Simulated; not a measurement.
A set of 12 reactions (ligand exchange), with CCSD(T)/CBS values in kJ/mol:

```csv
reaction,ΔE
`B[SiH2]C(B)F` + `O[SiH]([SiH3])Cl` → `BO[SiH]([SiH3])Cl` + `B[SiH2]CF`,-111.3
`C[CH2][SnH3]` + `N=CS` → `N=C[S][SnH3]` + `CC`,-82.9
`B[CH]([GaH2])[SiH2]F` + H₂Se → `[GaH2][SeH]` + `BC[SiH2]F`,-82.2
`B[CH](O)[GeH3]` + `NC(=O)S` → `BNC(=O)S` + `O[CH2][GeH3]`,-103.5
`NB(F)Cl` + `O[SiH3]` → `NB(Cl)O[SiH3]` + H–F,12.3
`CN[SiH](C)F` + H–F → `C[SiH](F)F` + CH₃NH₂,-82.4
`[AlH2][BH][GeH3]` + CH₃NH₂ → `CN[BH][GeH3]` + `[AlH3]`,-176.5
`O[Si]([SiH3])(S)Cl` + H–F → `O[Si](F)([SiH3])S` + HCl,-40.1
`CC1=C[CH]1[SnH3]` + `C=N` → `C=[N][SnH3]` + `CC1=CC1`,-12.9
`C[N](C)[Hf]([F])([Cl])[I]` + HCl → `C[N](C)[Hf]([F])([Cl])[Cl]` + HI,-4.2
`[NH2][Mo](=[O])(=[O])[OH]` + NH₃ → `[NH2][Mo]([NH2])(=[O])=[O]` + H₂O,26.8
`[CH3][In]([F])[C]#N` + HCl → `[CH3][In]([F])[Cl]` + `C#N`,-81.8
```

Gas-phase electronic energies from the program, PBE0-D4/def2-TZVP geometries. CCSD(T)/CBS adds triple-zeta CCSD(T) − MP2 to the extrapolated MP2 energy (def2 sets, frozen cores). This one scheme is used for every species. Functionals use def2-TZVPP. B3LYP here is the variant with VWN-RPA as its local correlation; programs differ in this. def2 core potentials past Kr. For Ga, Ge, Hf, I, In, Mo, Se, Sn outer-core shells are correlated without core-valence functions, which leaves a few kJ/mol of doubt a bond. Scalar relativity is left out up to krypton. One conformer a species, not always the lowest. Close contacts that the SMILES don't draw, and that count in the energies: F···B 1.87 Å in `B[SiH2]C(B)F`.

(1) Give the mean, mean absolute and largest difference (level minus CCSD(T)/CBS, kJ/mol) for: r2SCAN-D4, B3LYP-D4, ωB97M-V, B2PLYP, PBE, r2SCAN, B3LYP, HF/def2-TZVPP, MP2/def2-TZVPP, SCS-MP2/def2-TZVPP, HF/def2-QZVPP, MP2/def2-QZVPP, HF/CBS(def2), CCSD/CBS(def2). (Best estimate.)

The largest T1 diagnostic in the set is 0.025, for `[NH2][Mo](=[O])(=[O])[OH]` (customary mark 0.02).

CCSD(T)/CBS is a level of theory with its own doubt, and the functionals carry their triple-zeta basis error, so these figures describe this set and don't rank the functionals.

Answers

(1) The program gave:
| level | mean | mean absolute | largest |
| --- | --- | --- | --- |
| r2SCAN-D4 | 0.7 | 7.8 | 17.0 |
| B3LYP-D4 | -2.6 | 4.7 | -8.5 |
| ωB97M-V | 0.4 | 4.8 | 10.0 |
| B2PLYP | -3.3 | 6.1 | -10.6 |
| PBE | 3.4 | 8.4 | 23.9 |
| r2SCAN | 0.4 | 8.5 | 16.6 |
| B3LYP | -4.7 | 8.6 | -16.6 |
| HF/def2-TZVPP | -13.6 | 18.8 | -59.6 |
| MP2/def2-TZVPP | 1.1 | 3.1 | -11.1 |
| SCS-MP2/def2-TZVPP | -1.6 | 4.7 | -10.3 |
| HF/def2-QZVPP | -14.2 | 19.1 | -61.2 |
| MP2/def2-QZVPP | 0.7 | 2.6 | -10.3 |
| HF/CBS(def2) | -14.2 | 19.2 | -61.4 |
| CCSD/CBS(def2) | -1.9 | 2.8 | -9.9 |

Wall times of runs on species here (2 to 13 atoms): PBE0-D4/def2-TZVPP single point (43 runs), 0.15 to 6 s each on 2 to 4 threads, plus one NVIDIA H100 GPU for 3 of the runs; B97M-V/def2-TZVPP single point (35 runs), 0.45 to 18 s each on 2 to 4 threads, plus one NVIDIA H100 GPU for 2 of the runs; MP2/def2-QZVPP single point (31 runs), 3.9 to 46 s each on 2 to 4 threads, plus one NVIDIA H100 GPU for 3 of the runs; PBE0-D4/def2-TZVP vibrational analysis (35 runs), 0.8 s to 4.8 min each on 2 to 4 threads, plus one NVIDIA H100 GPU for 2 of the runs. They ran on various AMD EPYC, Arm Neoverse and Intel Xeon processors (where recorded). Some hosts and some GPUs were shared, and the program was a development build.
